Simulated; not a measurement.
One change: `FBOC[SiH3]` becomes `BOC[SiH3]`.

PBE0-D4/def2-TZVP geometries, multiplicity 1. Each molecule was computed in one conformer, which needn't be the lowest.

| property | `FBOC[SiH3]` |
| --- | --- |
| HOMO energy (ωB97M-V/def2-TZVPP) / eV | -10.82 |
| size of the dipole moment (PBE/def2-TZVPP) / D | 1.31 |
| HOMO–LUMO gap (PBE/def2-TZVPP) / eV | 6.49 |
| HOMO–LUMO gap (ωB97M-V/def2-TZVPP) / eV | 12.70 |
| LUMO energy (PBE0/def2-TZVPP) / eV | 0.27 |
| HOMO–LUMO gap (B3LYP/def2-TZVPP) / eV | 8.33 |

(1) Give the same properties after the change, and the shifts. (Best estimate.)

Results:

(1) The calculation gave: 
| property | `BOC[SiH3]` | shift |
| --- | --- | --- |
| HOMO energy (ωB97M-V/def2-TZVPP) / eV | -10.82 | 0.00 |
| size of the dipole moment (PBE/def2-TZVPP) / D | 1.49 | 0.18 |
| HOMO–LUMO gap (PBE/def2-TZVPP) / eV | 5.73 | -0.76 |
| HOMO–LUMO gap (ωB97M-V/def2-TZVPP) / eV | 12.19 | -0.51 |
| LUMO energy (PBE0/def2-TZVPP) / eV | -0.48 | -0.75 |
| HOMO–LUMO gap (B3LYP/def2-TZVPP) / eV | 7.60 | -0.73 |

Dipoles are sizes alone; their direction can turn.

B3LYP here is the variant with VWN-RPA as its local correlation; programs differ in this.

Positive LUMOs are unbound, so they and the gaps depend on the basis.

Wall-clock times of runs on species here (11 atoms): PBE0-D4/def2-TZVPP single point (2 runs), 3 to 3.6 s each on 2 to 4 threads; B97M-V/def2-TZVPP single point, 13 s on 2 threads; PBE0-D4/def2-TZVP relaxation (2 runs), 27 to 38 s each on 2 to 4 threads; PBE0-D4/def2-TZVP vibrational analysis, 2.8 min on 2 threads. The processor was Arm Neoverse V1. The hosts were shared, and the program was a development build.
